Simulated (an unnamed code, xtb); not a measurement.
Breaking the B1–H2 bond in BH3Se (SMILES B[SeH]) (multiplicity 1 held, fragments rigid). Energies count from the point at 1.186 Å.
Geometry at that point (charge 0, multiplicity 1):
```xyz
5

B      0.450    -0.040    -1.503
H     -0.289    -0.560    -2.270
H      1.487     0.437    -1.819
Se    -0.132    -0.011     0.315
H      1.030     0.692     0.887
```

```json
[
 {"level": "GFN2-xTB", "energy at R = 3.795 Å (eV)": "5.461", "cost": "-"},
 {"level": "R-HF/cc-pVDZ", "energy at R = 3.795 Å (eV)": "7.641", "cost": "-"},
 {"level": "U-HF/cc-pVDZ", "energy at R = 3.795 Å (eV)": "3.793", "cost": "-"},
 {"level": "R-MP2/cc-pVDZ", "energy at R = 3.795 Å (eV)": "6.091", "cost": "-"},
 {"level": "U-MP2/cc-pVDZ", "energy at R = 3.795 Å (eV)": "4.505", "cost": "-"},
 {"level": "R-SCS-MP2/cc-pVDZ", "energy at R = 3.795 Å (eV)": "5.841", "cost": "-"},
 {"level": "U-SCS-MP2/cc-pVDZ", "energy at R = 3.795 Å (eV)": "4.602", "cost": "-"},
 {"level": "R-CCSD/cc-pVDZ", "energy at R = 3.795 Å (eV)": "4.968", "cost": "-"},
 {"level": "U-CCSD/cc-pVDZ", "energy at R = 3.795 Å (eV)": "4.594", "cost": "-"},
 {"level": "R-CCSD(T)/cc-pVDZ", "energy at R = 3.795 Å (eV)": "4.227", "cost": "-"},
 {"level": "U-CCSD(T)/cc-pVDZ", "energy at R = 3.795 Å (eV)": "4.601", "cost": "-"},
 {"level": "R-CCSDT/cc-pVDZ", "energy at R = 3.795 Å (eV)": "4.592", "cost": "-"},
 {"level": "R-CCSDT(Q)/cc-pVDZ", "energy at R = 3.795 Å (eV)": "4.571", "cost": "-"},
 {"level": "CASSCF(2,2)/cc-pVDZ", "energy at R = 3.795 Å (eV)": "4.171", "cost": "-"},
 {"level": "SC-NEVPT2 on CASSCF(2,2)/cc-pVDZ", "energy at R = 3.795 Å (eV)": "4.465", "cost": "×1"},
 {"level": "FIC-NEVPT4(SD) on CASSCF(2,2)/cc-pVDZ", "energy at R = 3.795 Å (eV)": "4.565", "cost": "×1"},
 {"level": "FIC-MRCISD on CASSCF(2,2)/cc-pVDZ", "energy at R = 3.795 Å (eV)": "4.538", "cost": "-"},
 {"level": "FIC-MRCISD+Q on CASSCF(2,2)/cc-pVDZ", "energy at R = 3.795 Å (eV)": "4.577", "cost": "×1"}
]
```

The rows run from 3.793 (U-HF/cc-pVDZ) to 7.641 eV (R-HF/cc-pVDZ). In cc-pVDZ the value moves R-HF 7.641, R-MP2 6.091, R-CCSD 4.968, R-CCSD(T) 4.227, a shift of -3.414 from R-HF to R-CCSD(T). At this stretch coupled cluster on a closed-shell reference ends too high with R-CCSD and too low with R-CCSD(T), where the perturbative triples overshoot: both are failures of the method and not the bond's true energy (FIC-MRCISD+Q gives 4.577, R-CCSDT 4.592 and U-CCSD(T) 4.601 eV).

R- and RO- levels are restricted; in cc, def2 and unpolarised 6-31G sets they are followed outwards from rest. Unrestricted levels (U-) break spin symmetry where that is lower. Active spaces are followed from a long bond inwards. Levels need not reach the same state.

Cores are frozen in the correlated methods. Filled d and f shells under p-block atoms count as core.

Doubts at one or more of the structures used: a restricted determinant that unrestricted orbitals would lower (R-HF/cc-pVDZ, R-MP2/cc-pVDZ, R-SCS-MP2/cc-pVDZ, R-CCSD/cc-pVDZ, R-CCSD(T)/cc-pVDZ, R-CCSDT/cc-pVDZ, R-CCSDT(Q)/cc-pVDZ); a spin-contaminated determinant (U-HF/cc-pVDZ, U-MP2/cc-pVDZ, U-SCS-MP2/cc-pVDZ, U-CCSD/cc-pVDZ, U-CCSD(T)/cc-pVDZ); other coupled-cluster roots lie near (R-CCSD/cc-pVDZ, R-CCSD(T)/cc-pVDZ, R-CCSDT/cc-pVDZ, R-CCSDT(Q)/cc-pVDZ); T1 above 0.05 (R-CCSD/cc-pVDZ, R-CCSD(T)/cc-pVDZ, R-CCSDT/cc-pVDZ, R-CCSDT(Q)/cc-pVDZ).

Run with the unnamed code; xtb for the GFN methods. Values without a source in brackets are computed. The GFN methods have no spin term and hold the electronic entropy of 300 K.

Costs are rough ratios of core time to FIC-MRCISD+Q on CASSCF(2,2)/cc-pVDZ (about 1.8 s over the structures, on one shared machine); a dash marks a level with no comparable run of its own.
